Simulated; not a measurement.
The numbers below are computed, except where a source is named.
Cm XIV, configuration [Hg] 5f1 6p2.

Code: a radial shooting solver on a logarithmic mesh with Libxc functionals. Model: scalar-relativistic Kohn-Sham, HCTH/407, spin-polarised, spherical densities, point nucleus; open shells are filled with parallel spins first (spin-orbit coupling, left out, can overturn this in heavy ions).

Energy parts (eV):
part                       energy
total                  -848882.46
kinetic                1019920.85
electron-nucleus      -2148955.30
Hartree                 294218.27
exchange-correlation    -14066.29

Orbitals (lengths in bohr, moments of r in powers of bohr):
| orbital | occ. | eigenvalue (eV) | <1/r> | <r^4> | <r^2> |
|---|---|---|---|---|---|
| 1s up | 1 | -129184.9 | 133.3 | 1.549e-07 | 0.0002310 |
| 1s down | 1 | -129184.7 | 133.3 | 1.549e-07 | 0.0002310 |
| 2s up | 1 | -24764.01 | 31.42 | 0.00002076 | 0.003432 |
| 2s down | 1 | -24763.90 | 31.42 | 0.00002076 | 0.003432 |
| 2p up | 3 | -20275.74 | 25.51 | 0.00001984 | 0.003148 |
| 2p down | 3 | -20275.57 | 25.51 | 0.00001984 | 0.003148 |
| 3s up | 1 | -6519.898 | 11.53 | 0.0007303 | 0.02199 |
| 3s down | 1 | -6519.569 | 11.53 | 0.0007303 | 0.02199 |
| 3p up | 3 | -5287.468 | 9.882 | 0.0009030 | 0.02403 |
| 3p down | 3 | -5287.117 | 9.882 | 0.0009030 | 0.02403 |
| 3d up | 5 | -4294.742 | 9.123 | 0.0007003 | 0.02007 |
| 3d down | 5 | -4294.444 | 9.123 | 0.0007002 | 0.02007 |
| 4s up | 1 | -1877.849 | 5.049 | 0.01438 | 0.1004 |
| 4s down | 1 | -1877.546 | 5.049 | 0.01437 | 0.1004 |
| 4p up | 3 | -1475.610 | 4.384 | 0.02042 | 0.1186 |
| 4p down | 3 | -1475.311 | 4.384 | 0.02041 | 0.1186 |
| 4d up | 5 | -1097.689 | 3.963 | 0.02519 | 0.1284 |
| 4d down | 5 | -1097.355 | 3.963 | 0.02517 | 0.1283 |
| 4f up | 7 | -706.1607 | 3.629 | 0.02664 | 0.1236 |
| 4f down | 7 | -705.7513 | 3.629 | 0.02659 | 0.1235 |
| 5s up | 1 | -602.4588 | 2.332 | 0.2346 | 0.4113 |
| 5s down | 1 | -601.3843 | 2.333 | 0.2337 | 0.4107 |
| 5p up | 3 | -472.9885 | 2.012 | 0.3764 | 0.5181 |
| 5p down | 3 | -471.7439 | 2.015 | 0.3729 | 0.5162 |
| 5d up | 5 | -342.4338 | 1.723 | 0.6494 | 0.6704 |
| 5d down | 5 | -340.7863 | 1.730 | 0.6362 | 0.6643 |
| 5f up | 1 | -215.9464 | 1.366 | 1.536 | 1.003 |
| 5f down | 0 | -213.3616 | 1.379 | 1.515 | 0.9908 |
| 6s up | 1 | -253.0858 | 1.150 | 3.139 | 1.529 |
| 6s down | 1 | -248.8755 | 1.152 | 3.221 | 1.541 |
| 6p up | 2 | -210.0938 | 1.005 | 5.090 | 1.945 |
| 6p down | 0 | -206.2686 | 0.9882 | 5.448 | 2.010 |

The highest occupied level is 6p up at -210.09 eV. The configuration is held as typed, so some empty levels lie below it. For comparison, the ionisation energy in NIST's Atomic Spectra Database is 235 eV (theoretical). In exact Kohn-Sham theory the highest level is minus the ionisation energy, but local and semilocal functionals leave it too shallow, through self-interaction and a potential that decays too fast; potentials with the right tail come closer. Summed over all electrons, <r^2> = 22.90 bohr^2, which gives a Langevin (diamagnetic) susceptibility term of -18.1 x 10^-6 cm^3/mol.

The run behind this took 0.28 s of wall time on one thread (processor not recorded).
